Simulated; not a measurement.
`OC[SiH](O)S` → `OCS` + `O[SiH]`  (silylene formation by 1,1-elimination)

Program: an electronic-structure code. Geometries: PBE0-D4/def2-TZVP. ΔE: electronic, gas phase. CCSD(T)/CBS is the MP2 limit (def2-TZVPP, def2-QZVPP) plus CCSD(T) − MP2 in def2-TZVPP, frozen cores. This one scheme is used for every species. Functionals use def2-TZVPP. Each species was taken in one conformer, which may not be the lowest.

`OC[SiH](O)S`:

Cartesian coordinates in Å:
```
O -0.216 1.365 -1.272
C -1.050 0.344 -0.726
Si -0.110 -0.528 0.651
O 0.452 0.564 1.739
S 1.496 -1.481 -0.415
H 0.577 0.945 -1.622
H -1.418 -0.342 -1.501
H -1.925 0.849 -0.310
H -0.899 -1.504 1.435
H 0.802 1.373 1.357
H 2.290 -1.585 0.663
```

`OCS`:

Cartesian coordinates in Å:
```
O -0.311 -1.127 0.422
C -0.205 0.252 0.173
S 0.147 0.554 -1.560
H -0.459 -1.251 1.365
H -1.149 0.779 0.356
H 0.575 0.716 0.786
H 1.403 0.078 -1.542
```

`O[SiH]`:

```xyz
4

O     0.453   -0.362    0.518
Si   -0.773    0.295   -0.384
H     0.156   -0.843    1.294
H     0.164    0.910   -1.428
```

```tsv
level	ΔE (kJ/mol)
r2SCAN	308.8
MP2/CBS(def2)	311.8
```

Q: What does CCSD(T)/CBS give? (Estimate.)

A: The calculation gave: +292.3 kJ/mol. The listed levels differ from it by 16.5, 19.5 kJ/mol.

Largest T1 diagnostic among the species: 0.016.

The D4 term adds +18.5 kJ/mol with B3LYP and +10.1 kJ/mol with PBE0; it sums over pairs of atoms, weighted by their polarisabilities, and B3LYP, whose exchange is more repulsive, gets the larger term. In def2-TZVPP, CCSD(T) changes the Hartree–Fock value by +11.3 kJ/mol (the triples alone add +2.8 kJ/mol) and MP2 changes it by +30.8 kJ/mol. From PBE to PBE0 (25 % exact exchange), in def2-TZVPP and without D4, ΔE moves by +15.4 kJ/mol.

B3LYP here is the variant with VWN-RPA as its local correlation; programs differ in this.

CCSD(T)/CBS has its own doubt, a few kJ/mol and more with outer-core shells, so smaller differences from it don't rank the levels.

Wall-clock times of runs on species here (4 to 11 atoms): PBE0-D4/def2-TZVPP single point (3 runs), 0.3 to 3.4 s each on 2 to 4 threads; CCSD(T)/def2-QZVPP single point, 8.5 s on 4 threads; PBE0-D4/def2-TZVP relaxation (3 runs), 2.1 to 41 s each on 2 to 4 threads; CCSD(T)/def2-TZVPP single point (3 runs), 1 s to 3.2 min each on 2 to 4 threads; MP2/def2-QZVPP single point (2 runs), 7.5 to 24 s each on 2 to 4 threads; PBE0-D4/def2-TZVP vibrational analysis (2 runs), 6 to 35 s each on 2 to 4 threads. They ran on Arm Neoverse V2 or Intel Xeon Platinum 8488C. The hosts were shared with other jobs. The program was a development build.
